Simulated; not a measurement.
Computed with an electronic-structure code on PBE0-D4/def2-TZVP structures; ΔE is electronic, products minus reactants. CBS: MP2 limit from def2 TZ/QZ plus the TZ coupled-cluster correction, frozen cores. This one scheme is used for every species. Functionals use def2-TZVPP. B3LYP here is the variant with VWN-RPA as its local correlation; programs differ in this. HSE06 is defined as in plane-wave codes. def2 core potentials past Kr. For In outer-core shells are correlated without core-valence functions, which leaves a few kJ/mol of doubt a bond. Each species was taken in one conformer, which may not be the lowest.

`[CH3][In]([CH3])[C](C)(C)C` + `O[Si]O` → `CC(C)(C)O[Si]O` + `[CH3][InH][CH3]`  (substitution at a C–In bond)

`[CH3][In]([CH3])[C](C)(C)C`:

```xyz
22

C    -1.940    1.582    1.556
In   -0.603    1.045   -0.063
C    -0.248    2.369   -1.741
C     0.464   -0.881    0.028
C    -0.371   -1.914    0.771
C     1.767   -0.645    0.784
C     0.777   -1.381   -1.375
H    -2.411    2.551    1.388
H    -1.387    1.620    2.498
H    -2.720    0.825    1.664
H    -0.492    1.862   -2.677
H    -0.842    3.281   -1.670
H     0.809    2.643   -1.782
H    -1.311   -2.134    0.257
H     0.179   -2.864    0.857
H    -0.619   -1.590    1.787
H     2.340   -1.583    0.858
H     1.597   -0.295    1.807
H     2.414    0.082    0.282
H     1.348   -2.322   -1.329
H     1.377   -0.665   -1.944
H    -0.129   -1.586   -1.954
```

`O[Si]O`:

Cartesian coordinates in Å:
```
O 1.171 0.361 0.830
Si -0.470 0.307 0.818
O -0.710 -0.301 -0.711
H 1.632 0.064 0.037
H -1.624 -0.431 -0.974
```

`CC(C)(C)O[Si]O`:

Cartesian coordinates in Å:
```
C 0.966 -1.293 0.125
C -0.126 -0.250 -0.062
C -0.617 -0.247 -1.501
C -1.278 -0.508 0.897
O 0.352 1.068 0.213
Si 1.834 1.631 0.683
O 1.484 3.239 0.762
H 0.571 -2.288 -0.092
H 1.808 -1.107 -0.545
H 1.341 -1.292 1.152
H -1.378 0.524 -1.639
H -1.050 -1.215 -1.764
H 0.210 -0.042 -2.185
H -2.044 0.260 0.781
H -1.730 -1.484 0.704
H -0.924 -0.489 1.930
H 0.581 3.492 0.541
```

`[CH3][InH][CH3]`:

```xyz
10

C     1.701    0.363    0.708
In    0.237   -0.474   -0.641
C    -1.854   -0.059   -0.295
H     1.649    1.454    0.679
H     1.484    0.053    1.733
H     2.715    0.053    0.454
H     0.732   -1.461   -1.980
H    -2.493   -0.528   -1.043
H    -2.026    1.020   -0.311
H    -2.145   -0.421    0.694
```

| level | ΔE (kJ/mol) |
| --- | --- |
| r2SCANh-D4 | 15.9 |
| ωB97X-V | 11.2 |
| B2PLYP | 21.3 |
| PBE-QIDH | 22.7 |
| PBE0 | 17.9 |
| B3LYP | 14.5 |
| HSE06 | 18.4 |
| CCSD/def2-TZVPP | 23.5 |

What does CCSD(T)/CBS give? (Estimate.)

The program gave: +33.7 kJ/mol. The listed levels differ from it by -17.8, -22.5, -12.4, -11.0, -15.8, -19.2, -15.3, -10.2 kJ/mol.

Largest T1 diagnostic among the species: 0.015.

From BLYP to BHLYP (50 % exact exchange), in def2-TZVPP and without D4, ΔE moves by −11.6 kJ/mol. In def2-TZVPP, CCSD(T) changes the Hartree–Fock value by +31.3 kJ/mol (the triples alone add +3.0 kJ/mol) and MP2 changes it by +44.5 kJ/mol. At CCSD(T), def2-SVP lies −30.0 kJ/mol from the extrapolated value and def2-TZVPP −7.2 kJ/mol.

CCSD(T)/CBS has its own doubt, a few kJ/mol and more with outer-core shells, so smaller differences from it don't rank the levels.

Wall times of runs on species here (5 to 22 atoms): PBE0-D4/def2-TZVPP single point (4 runs), 0.6 to 13 s each on 2 threads, plus one NVIDIA H100 GPU for 2 of the runs; CCSD(T)/def2-SVP single point (4 runs), 0.4 to 16 s each on 2 threads, plus one NVIDIA H100 GPU for 2 of the runs; r2SCANh-D4/def2-TZVPP single point (4 runs), 1.1 to 15 s each on 2 threads, plus one NVIDIA H100 GPU for 2 of the runs; PBE0-D4/def2-TZVP relaxation (4 runs), 5.5 to 43 s each on 2 threads, plus one NVIDIA H100 GPU for 2 of the runs; CCSD(T)/def2-TZVPP single point (4 runs), 3.7 to 43 s each on 2 threads, plus one NVIDIA H100 GPU for 2 of the runs; PBE0-D4/def2-TZVP vibrational analysis (2 runs), 16 to 85 s each on 2 threads. The processor was AMD EPYC 7R13 (where recorded). Some hosts and some GPUs were shared, and the program was a development build.
